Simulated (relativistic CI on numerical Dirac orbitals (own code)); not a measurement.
# One change at a time: Sg57+

Base calculation: Dirac-Coulomb-Breit CI, KLI orbitals optimised for each configuration, model QED, unscaled Slater integrals.

Configurations in the expansion (outside the closed core [Ar] 3d10): 4s2 4p6 4d10 4f3, 4s2 4p6 4d9 4f4, 4s2 4p5 4d10 4f4, 4s2 4p6 4d10 4f2 5s, 4s2 4p6 4d10 4f2 5p, 4s2 4p6 4d10 4f 5s2, 4s 4p6 4d10 4f4, 4s2 4p6 4d9 4f3 5s, 4s2 4p6 4d10 4f 5s 5p, 4s2 4p6 4d10 4f2 5d, 4s2 4p6 4d9 4f2 5s2, 4s2 4p6 4d10 4f2 6s, 4s 4p6 4d10 4f2 5s2. Levels of other configurations are missing.

Variants: (1) configuration mixing switched off; (2) only the first 3 configurations. Shifts of the energy above 4s2 4p6 4d10 4f3 4I°_9/2, in cm⁻¹, for the lowest level and the first level of each name with at least 55 % of one term (blank where a level changes its place among those of its configuration and J or its character, or is not in the variant):

```csv
Level,Base,Δ(1),Δ(2)
4s2 4p6 4d10 4f3 4I°_9/2,0,0,0
4s2 4p6 4d10 4f3 4I°_11/2,246299,-380,-21
4s2 4p6 4d10 4f3 2K°_13/2,314006,+167,-10
4s2 4p6 4d10 4f3 4F°_5/2,317031,+1995,+6
4s2 4p6 4d10 4f3 4G°_7/2,357604,+2424,-3
4s2 4p6 4d10 4f3 4D°_1/2,379728,+2905,+70
4s2 4p6 4d10 4f3 4I°_13/2,523029,-298,-26
4s2 4p6 4d10 4f3 2H°_11/2,575770,+1161,-1
4s2 4p6 4d10 4f3 2D°_5/2,613728,+1705,+63
4s2 4p6 4d10 4f3 2P°_1/2,634411,+1912,+111
4s2 4p6 4d10 4f3 2I°_13/2,638920,+972,+46
4s2 4p6 4d10 4f3 2L°_17/2,647427,+1558,-28
```

At this charge energies of transitions that change n are usually good to better than 1 %, and those within a shell (Δn = 0) to a few per cent.

Ionisation energy from the two ground configurations alone: base 3455.68 eV.

LS names give the leading component of a level, which can be under half, so a name can repeat, a term be missing and a line seem to break the LS rules.

Run times: 3 timed runs behind this took 0.98 to 2.3 s of wall time each, on one thread (processor not recorded).
